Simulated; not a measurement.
Reaction (substitution at a C–C bond): `C=CC=N` + `BO` → `BOC=N` + `C=C`

Isolated molecules relaxed with PBE0-D4/def2-TZVP; ΔE leaves out vibrations. CCSD(T)/CBS adds triple-zeta CCSD(T) − MP2 to the extrapolated MP2 energy (def2 sets, frozen cores). This one scheme is used for every species. DFT in def2-TZVPP. HSE06 is defined as in plane-wave codes. Each species was taken in one conformer, which may not be the lowest.

```csv
level,ΔE (kJ/mol),difference from CCSD(T)/CBS
BLYP-D4,20.9,-4.2
B2PLYP,20.7,-4.4
revPBE,23.2,-1.9
r2SCAN0,19.7,-5.4
HSE06,22.1,-3.0
LC-ωPBE,18.0,-7.1
MP2/def2-TZVPP,27.8,2.7
MP2/def2-QZVPP,28.2,3.1
SCS-MP2/def2-QZVPP,25.2,0.1
HF/CBS(def2),7.5,-17.6
CCSD(T)/CBS,25.1,0
```

Largest T1 diagnostic among the species: 0.015.

At CCSD(T), def2-SVP lies −3.3 kJ/mol from the extrapolated value and def2-TZVPP −1.2 kJ/mol. Leaving LDA and LC-ωPBE aside and taking each functional with its dispersion term where it has one, the values, not all of them listed here, spread over 9.1 kJ/mol, from CAM-B3LYP-D4 to revPBE-D4.

CCSD(T)/CBS has its own doubt, a few kJ/mol and more with outer-core shells, so smaller differences from it don't rank the levels.

Wall-clock times of runs on species here (5 to 9 atoms): revPBE-D4/def2-TZVPP single point (4 runs), 0.45 to 2.4 s each; PBE0-D4/def2-TZVP vibrational analysis (4 runs), 12 to 99 s each. They ran on 2 threads of AMD EPYC 7R13 or Arm Neoverse V1 (where recorded). Some hosts were shared, and the program was a development build.
